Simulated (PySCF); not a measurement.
Compound: C4H6F2O2Si.
Atom-mapped SMILES: `[O:1]=[C:2]1[CH2:3][CH:4]([O:5][SiH:6]([F:7])[F:8])[CH2:9]1`

Definitions: NICS(0) = −σiso at the ring centroid; NICS(1) = −σiso and NICS(1)zz = −σzz at ±1 Å along the ring normal z. Level: GIAO PBE0/pcSseg-1 (PySCF, non-relativistic, gas phase) on the GFN2-xTB geometry, one conformer.

Ring bond lengths (Å), with Mayer bond orders in brackets: C2–C3 1.515 (0.98), C3–C4 1.543 (1.00), C4–C9 1.543 (1.02), C9–C2 1.516 (0.98).

Problem. Give the NICS values of each ring in ppm.

Solution. 
```csv
ring,type,NICS(0),"NICS(1), two faces","NICS(1)zz, two faces",rms pucker (Å),"centre to ring atoms, mean (Å)"
C2–C3–C4–C9,4-membered carbocycle; formal bonds all single,7.7,-0.1 / -2.3,4.9 / -2.0,0.06,1.08
```

Problem. What can be read from them?

Solution. 
- C2–C3–C4–C9: mean NICS(1)zz 1.4 ppm, near zero. C3, C4, C9 have four or more neighbours, so the value isn't read as a sign of a π ring current. The two faces differ by 6.9 ppm, so no symmetry operation interchanges them. NICS(0) lies 9 ppm above the mean NICS(1).

Problem. What is the mean of the two in-plane components of NICS at the first NICS(1) probe listed for ring C2–C3–C4–C9, 1 Å off the ring?

Solution. The isotropic value is a third of the trace: (3 × -0.1 − (4.9))/2 = -2.6 ppm.

Problem. List the ring angles and the Hirshfeld charges of the ring atoms.

Solution. 
- C2–C3–C4–C9: C2 92.1° (+0.170 e), C3 88.4° (-0.083 e), C4 90.0° (+0.059 e), C9 88.3° (-0.088 e); sum 358.8° against 360° for a flat convex ring.

Problem. How shielded are the nuclei of the rings and their hydrogens (means over atoms taken as equivalent)?

Solution. 
```json
{"atoms": "C2", "environment": "ketone carbonyl carbon", "σ isotropic (ppm)": "-18.9", "principal values of the symmetric part, first atom (ppm)": "-110.1, -54.1, 107.6"}
{"atoms": "C3 (×2)", "environment": "sp3 carbon next to a carbonyl", "σ isotropic (ppm)": "128.1", "principal values of the symmetric part, first atom (ppm)": "92.5, 141.1, 146.6"}
{"atoms": "C4", "environment": "sp3 carbon bound to oxygen", "σ isotropic (ppm)": "126.2", "principal values of the symmetric part, first atom (ppm)": "92.2, 109.4, 177.1"}
{"atoms": "H on C3 (×2)", "environment": "methylene hydrogen", "σ isotropic (ppm)": "28.38", "principal values of the symmetric part, first atom (ppm)": "24.6, 27.1, 33.1"}
{"atoms": "H on C3 (×2)", "environment": "methylene hydrogen", "σ isotropic (ppm)": "28.16", "principal values of the symmetric part, first atom (ppm)": "25.0, 27.5, 32.0"}
{"atoms": "H on C4", "environment": "methine hydrogen", "σ isotropic (ppm)": "26.75", "principal values of the symmetric part, first atom (ppm)": "22.4, 25.2, 32.6"}
```

On an Arm Neoverse N1 with one thread (shared host), this took 57 s of wall time and 0.83 GiB of memory at its peak. This is the whole shielding run at PBE0/pcSseg-1, SCF included.

Conformer computed: `[O:1]=[C:2]1[CH2:3][CH:4]([O:5][SiH:6]([F:7])[F:8])[CH2:9]1`: C3–C4–O5–Si6 151°, C4–O5–Si6–F7 -65°.
